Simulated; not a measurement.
`[CH3][Sn]([CH3])([CH3])[Cl]` + H–F → `[CH3][Sn]([CH3])([F])[Cl]` + CH₄  (ligand exchange at the Sn–C bond)

Computed with an electronic-structure code on PBE0-D4/def2-TZVP structures; ΔE is electronic, products minus reactants. CBS: MP2 limit from def2 TZ/QZ plus the TZ coupled-cluster correction, frozen cores. This one scheme is used for every species. DFT in def2-TZVPP. B3LYP here is the variant with VWN-RPA as its local correlation; programs differ in this. def2 core potentials past Kr. For Sn outer-core shells are correlated without core-valence functions, which leaves a few kJ/mol of doubt a bond.

```json
{"level": "PBE-D4", "ΔE (kcal/mol)": "-21.7", "difference from CCSD(T)/CBS": "-2.2"}
{"level": "r2SCAN-D4", "ΔE (kcal/mol)": "-23.7", "difference from CCSD(T)/CBS": "-4.2"}
{"level": "B3LYP-D4", "ΔE (kcal/mol)": "-23.1", "difference from CCSD(T)/CBS": "-3.6"}
{"level": "ωB97M-V", "ΔE (kcal/mol)": "-21.6", "difference from CCSD(T)/CBS": "-2.1"}
{"level": "B2PLYP", "ΔE (kcal/mol)": "-23.0", "difference from CCSD(T)/CBS": "-3.5"}
{"level": "PBE", "ΔE (kcal/mol)": "-22.9", "difference from CCSD(T)/CBS": "-3.4"}
{"level": "r2SCAN", "ΔE (kcal/mol)": "-24.1", "difference from CCSD(T)/CBS": "-4.6"}
{"level": "PBE0", "ΔE (kcal/mol)": "-21.3", "difference from CCSD(T)/CBS": "-1.8"}
{"level": "B3LYP", "ΔE (kcal/mol)": "-24.9", "difference from CCSD(T)/CBS": "-5.4"}
{"level": "SCS-MP2/def2-TZVPP", "ΔE (kcal/mol)": "-19.8", "difference from CCSD(T)/CBS": "-0.3"}
{"level": "HF/def2-QZVPP", "ΔE (kcal/mol)": "-25.9", "difference from CCSD(T)/CBS": "-6.4"}
{"level": "MP2/def2-QZVPP", "ΔE (kcal/mol)": "-18.3", "difference from CCSD(T)/CBS": "1.2"}
{"level": "SCS-MP2/def2-QZVPP", "ΔE (kcal/mol)": "-20.4", "difference from CCSD(T)/CBS": "-0.9"}
{"level": "HF/CBS(def2)", "ΔE (kcal/mol)": "-26.0", "difference from CCSD(T)/CBS": "-6.5"}
{"level": "MP2/CBS(def2)", "ΔE (kcal/mol)": "-18.4", "difference from CCSD(T)/CBS": "1.1"}
{"level": "CCSD/CBS(def2)", "ΔE (kcal/mol)": "-19.9", "difference from CCSD(T)/CBS": "-0.4"}
{"level": "CCSD(T)/CBS", "ΔE (kcal/mol)": "-19.5", "difference from CCSD(T)/CBS": "0"}
```

Largest T1 diagnostic among the species: 0.012.

From PBE to PBE0 (25 % exact exchange), in def2-TZVPP and without D4, ΔE moves by +1.5 kcal/mol. In def2-TZVPP, CCSD(T) changes the Hartree–Fock value by +6.2 kcal/mol (the triples alone add +0.4 kcal/mol) and MP2 changes it by +7.4 kcal/mol.

CCSD(T)/CBS has its own doubt, a few kJ/mol and more with outer-core shells, so smaller differences from it don't rank the levels.

Wall times of runs on species here (2 to 14 atoms): B97M-V/def2-TZVPP single point (3 runs), 0.45 to 16 s each on 2 threads, plus one NVIDIA H100 GPU for one of the runs; CCSD(T)/def2-QZVPP single point (2 runs), 0.75 to 4.8 s each on 2 threads; PBE0-D4/def2-TZVP relaxation (4 runs), 0.76 to 26 s each on 2 threads, plus one NVIDIA H100 GPU for 2 of the runs; MP2/def2-QZVPP single point (2 runs), 4.1 to 13 s each on one NVIDIA H100 GPU, with 2 threads. The processor was AMD EPYC 7R13 (where recorded). Some hosts and some GPUs were shared, and the program was a development build.
